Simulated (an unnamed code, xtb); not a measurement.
Relative energy of two structures of C2HFLi

Structure I is `[Li][C]=CF`, a doublet and structure II is a doublet given by its coordinates. Both are isolated molecules in the gas phase, relaxed with B3LYP-D3(BJ)/6-311G**.

I (Å):

```tsv
atom	x (Å)	y (Å)	z (Å)
C	-1.2903	1.3928	0.0893
C	-0.4992	0.9703	-0.8688
F	-0.0722	-0.3418	-0.9988
Li	-2.4158	1.9674	1.4627
H	-0.0748	1.5665	-1.6767
```

II (Å):

```yaml
atoms:
  - { symbol: C, position_ang: [-1.1057, 1.4977, -0.2316] }
  - { symbol: C, position_ang: [-0.4185, 1.7976, -1.2260] }
  - { symbol: F, position_ang: [-0.9762, -0.4399, 0.2883] }
  - { symbol: Li, position_ang: [-1.9721, 0.5137, 1.2369] }
  - { symbol: H, position_ang: [0.1203, 2.1861, -2.0600] }
```

Close contacts (Å): C1–C2 1.25, C1–Li4 1.97, F3–Li4 1.67, C2–H5 1.07.

Energies in hartree; the thermal terms are from B3LYP-D3(BJ)/6-311G** harmonic frequencies (ideal gas, rigid rotor, one conformer each, 298.15 K, 1 atm) and include the zero-point energy:

```
                               I           II
E, CCSD(T)/def2-TZVP  −183.800713  −183.791157
   zero-point energy     0.021171     0.018905
        H(298 K) − E     0.026715     0.024992
        G(298 K) − E    −0.006047    −0.008591
```

Question: Work out ΔE, ΔE₀, ΔH and ΔG for I → II in kJ/mol (1 Eh = 2625.50 kJ/mol) and the equilibrium ratio [II]/[I].

Answer: 1. ΔE = −183.791157 − (−183.800713) = +0.009556 Eh = +25.09 kJ/mol.
2. ΔE₀ = ΔE + ΔZPE = +0.009556 + (−0.002266) Eh = +19.14 kJ/mol.
3. ΔH = ΔE + (−0.001723) Eh = +20.57 kJ/mol.
4. ΔG = ΔE + (−0.002544) Eh = +18.41 kJ/mol, so ΔS = (ΔH − ΔG)/T = +7.2 J/(mol K).
5. kT = 0.9442 mEh, so K = [II]/[I] = exp(−ΔG/kT) = exp(−7.43) ≈ 6.0 × 10^−4.

Structure I is favoured at this temperature. An error of 4 kJ/mol in ΔG would change K by a factor of 5. B3LYP-D3(BJ)/6-311G** gave ΔE the other sign. Mirror images and further conformers aren't counted.

Other levels gave ΔE = −10.5 (B3LYP-D3(BJ)/6-311G**); +50.9 (HF/def2-TZVP); +30.6 (MP2/def2-TZVP) kJ/mol. Open shells are spin-unrestricted, with notable spin contamination. The correlated steps freeze 3 core orbitals; the last core shell of Li is correlated, in a basis made for valence electrons. Programs: unnamed code.

The unnamed code was a development build.
